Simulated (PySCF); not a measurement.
Isomers of C6H11NO2, one GFN2-xTB conformer each. Single-point energies are computed at PBE0/pcSseg-1 (PySCF, gas phase, no added dispersion term), electronic only.

Question: Rank them by PBE0/pcSseg-1 energy, lowest first (kcal/mol).
A. `[CH3:1][C@@H:2]([CH2:3][NH2:4])[CH2:5][C:6](=[O:7])[CH:8]=[O:9]` with C1–C2–C3–N4 -178°, C2–C3–N4–H -179° and 55°, C1–C2–C5–C6 -176°, C2–C5–C6–O7 -93°, C5–C6–C8–O9 23°
B. `[CH3:1][O:2][CH2:3][C@@H:4]([CH2:5][C:6]#[N:7])[O:8][CH3:9]` with C1–O2–C3–C4 -175°, O2–C3–C4–C5 62°, C3–C4–C5–C6 60°, C3–C4–O8–C9 75°
C. `[O:1]=[N+:2]([O-:3])[CH:4]1[CH2:5][CH2:6][CH2:7][CH2:8][CH2:9]1` with O1–N2–C4–C5 -60°, N2–C4–C5–C6 177°, C4–C5–C6–C7 -58°, C5–C6–C7–C8 58°, C6–C7–C8–C9 -58°
D. `[CH3:1][O:2][C@@H:3]1[CH:4]=[N:5][C@@H:6]([O:7][CH3:8])[CH2:9]1` with C1–O2–C3–C4 -171°, N5–C6–O7–C8 -64°, O2–C3–C4–N5 -132°, C4–N5–C6–O7 -109°, N5–C6–C9–C3 -14°, O2–C3–C9–C6 132°
E. `[CH3:1][CH2:2][O:3][CH2:4]/[N:5]=[CH:6]\[C:7]([CH3:8])=[O:9]` with C1–C2–O3–C4 -177°, C2–O3–C4–N5 -94°, O3–C4–N5–C6 -10°, N5–C6–C7–C8 -86°
F. `[CH2:1]=[CH:2][CH2:3][NH:4][C:5](=[O:6])[CH2:7][O:8][CH3:9]` with C1–C2–C3–N4 -130°, C2–C3–N4–C5 -113°, C3–N4–C5–O6 -3°, N4–C5–C7–O8 27°, C5–C7–O8–C9 76°

Answer: A (0.0), F (2.2), E (14.4), D (19.3), B (20.6), C (28.5).

As drawn, the lowest has an N–H bond, which the highest lacks; the highest has an N–O linkage, which the lowest lacks. Neighbours under 2.5 kcal/mol apart (C[C@@H](CN)CC(=O)C=O and C=CCNC(=O)COC; CO[C@@H]1C=N[C@@H](OC)C1 and COC[C@@H](CC#N)OC) can change places with a better method, another conformer or zero-point energy. GFN2-xTB itself gives, in the same order: 10.5, 3.0, 9.1, 0.0, 17.4, 23.2. GFN2-xTB puts CO[C@@H]1C=N[C@@H](OC)C1 lowest instead; measured from each level's own lowest isomer, the values differ by up to 19.3 kcal/mol (CO[C@@H]1C=N[C@@H](OC)C1: 0.0 against 19.3).

Q: Which frontier levels, dipoles and rotational constants go with these structures?

A: 
```json
{"SMILES": "C[C@@H](CN)CC(=O)C=O", "HOMO (eV, PBE0/pcSseg-1)": "-6.43", "LUMO (eV)": "-1.14", "dipole (D)": "4.26", "A, B, C (MHz)": "2245, 1371, 1174"}
{"SMILES": "C=CCNC(=O)COC", "HOMO (eV, PBE0/pcSseg-1)": "-7.09", "LUMO (eV)": "0.04", "dipole (D)": "2.83", "A, B, C (MHz)": "2902, 807.4, 703.0"}
{"SMILES": "CCOC/N=C\\C(C)=O", "HOMO (eV, PBE0/pcSseg-1)": "-6.86", "LUMO (eV)": "-0.68", "dipole (D)": "1.58", "A, B, C (MHz)": "2025, 1522, 1103"}
{"SMILES": "CO[C@@H]1C=N[C@@H](OC)C1", "HOMO (eV, PBE0/pcSseg-1)": "-7.22", "LUMO (eV)": "-0.36", "dipole (D)": "1.69", "A, B, C (MHz)": "4667, 888.0, 797.5"}
{"SMILES": "COC[C@@H](CC#N)OC", "HOMO (eV, PBE0/pcSseg-1)": "-7.71", "LUMO (eV)": "0.87", "dipole (D)": "4.68", "A, B, C (MHz)": "1658, 1293, 845.8"}
{"SMILES": "O=[N+]([O-])C1CCCCC1", "HOMO (eV, PBE0/pcSseg-1)": "-8.35", "LUMO (eV)": "-1.53", "dipole (D)": "4.19", "A, B, C (MHz)": "3341, 1100, 991.4"}
```

Q: As an exercise, what shares would exp(−E/RT) give at 2000 K from these electronic energies alone (no entropy, no degeneracies)?

A: RT = 3.974 kcal/mol: C[C@@H](CN)CC(=O)C=O 61.8 %, C=CCNC(=O)COC 35.7 %, CCOC/N=C\C(C)=O 1.6 %, CO[C@@H]1C=N[C@@H](OC)C1 0.5 %, COC[C@@H](CC#N)OC 0.3 %, O=[N+]([O-])C1CCCCC1 under 0.1 %.

Cost: 6 timed runs behind this (PBE0/pcSseg-1 NMR shielding; inputs of 20 atoms) took 32 to 73 s of wall time each (median 41 s), on one thread of Arm Neoverse N1 or Arm Neoverse V2 (where recorded). Some hosts were shared, so the times are rough.
